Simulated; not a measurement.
Input:

Input:
```yaml
crystal:
  periodic: [false, false, false]
  atoms:
    - {symbol: C, position_ang: [2.66862050, -0.07382175, -0.61353991]}
    - {symbol: C, position_ang: [1.17550568, 0.21824551, -0.72659158]}
    - {symbol: C, position_ang: [0.38935059, -0.27509102, 0.49549779]}
    - {symbol: C, position_ang: [-1.08439323, 0.03183206, 0.44291221]}
    - {symbol: C, position_ang: [-1.65120787, 0.87762972, 1.29953845]}
    - {symbol: C, position_ang: [-1.87886856, -0.66499777, -0.62567867]}
    - {symbol: H, position_ang: [3.09779971, 0.40901695, 0.26762802]}
    - {symbol: H, position_ang: [3.21239215, 0.28618963, -1.48875953]}
    - {symbol: H, position_ang: [2.85336974, -1.14713831, -0.52425562]}
    - {symbol: H, position_ang: [0.78235991, -0.24919951, -1.63295985]}
    - {symbol: H, position_ang: [1.01388174, 1.29425314, -0.83836023]}
    - {symbol: H, position_ang: [0.52805006, -1.35980667, 0.58291424]}
    - {symbol: H, position_ang: [0.81901500, 0.16966379, 1.39659988]}
    - {symbol: H, position_ang: [-2.71016274, 1.10227201, 1.26046616]}
    - {symbol: H, position_ang: [-1.07371040, 1.37273272, 2.07080194]}
    - {symbol: H, position_ang: [-2.93971477, -0.42706071, -0.55422325]}
    - {symbol: H, position_ang: [-1.76222250, -1.75034301, -0.54840086]}
    - {symbol: H, position_ang: [-1.53510079, -0.38336033, -1.62428049]}
basis:
  gaussian:
    orbitals: def2-TZVP
hamiltonian:
  xc: {name: r2SCAN}
relax: {f_tol: 0.003, max_steps: 100}
```

### Question
What final total energy does it print?

### Answer
-235.77836 Eh (r2SCAN/def2-TZVP). The basis has 258 functions.
